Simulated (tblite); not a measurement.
Problem. Give a GFN2-xTB geometry of `C#C[SiH2]/C(C#C)=C\SC`.

Solution. 
```xyz
17
C7H8SSi angstrom
C      2.7101    1.6724    1.7286
C      2.4268    1.0040    0.7703
Si     1.9646   -0.0314   -0.6934
C      0.3257   -0.8858   -0.2728
C      0.3752   -2.2260    0.1556
C      0.4581   -3.3695    0.5180
C     -0.8694   -0.2820   -0.3510
S     -1.1117    1.3734   -0.8512
C     -2.9286    1.4496   -0.7789
H      2.9632    2.2593    2.5649
H      1.7842    0.8360   -1.8617
H      2.9882   -1.0598   -0.9062
H      0.5200   -4.3674    0.8348
H     -1.7873   -0.7963   -0.0993
H     -3.2621    1.2675    0.2389
H     -3.3516    0.7174   -1.4610
H     -3.2123    2.4506   -1.0871
```

Any rigid rotation of these coordinates is as good. Atoms count from 1 in this order. The C–C distances run from 1.202 Å (C1≡C2, drawn triple) to 1.408 Å (C4–C5, drawn single), a spread of 0.206 Å. The 2 C–Si bonds span 1.852 Å (C2–Si3, drawn single) to 1.895 Å (Si3–C4, drawn single), a spread of 0.043 Å. The C–S distances run from 1.746 Å (C7–S8, drawn single) to 1.820 Å (S8–C9, drawn single), a spread of 0.074 Å. Si3 (SiH2 silicon) is tetrahedral (angles from 107.0° to 112.6°).

Bonds between heavy atoms (Å): C1≡C2 1.202, C2–Si3 1.852, Si3–C4 1.895, C4–C5 1.408, C5≡C6 1.202, C4=C7 1.341, C7–S8 1.746, S8–C9 1.820.

Structure optimised with GFN2-xTB, isolated species.

Point group: C1 (no symmetry element, even within 0.4 Å). Its lowest GFN2-xTB frequency is 9 cm⁻¹, too small to tell a flat minimum from a shallow saddle. One conformer, not necessarily the lowest (C2–Si3–C4–C5 -100°, C4–C7–S8–C9 178°). 3 starts were optimised and ended at 0.00, 0.15 and 3.62 kcal/mol (GFN2-xTB); the lowest of these is shown.

These are computed values.

Wall-clock times with 17 atoms in the input: GFN2-xTB geometry optimisation, 0.5 s; GFN2-xTB harmonic vibrations run, 0.67 s. They ran on one thread of Arm Neoverse V2. Each time covers all that its run computed. The hosts were shared, so the times are rough.
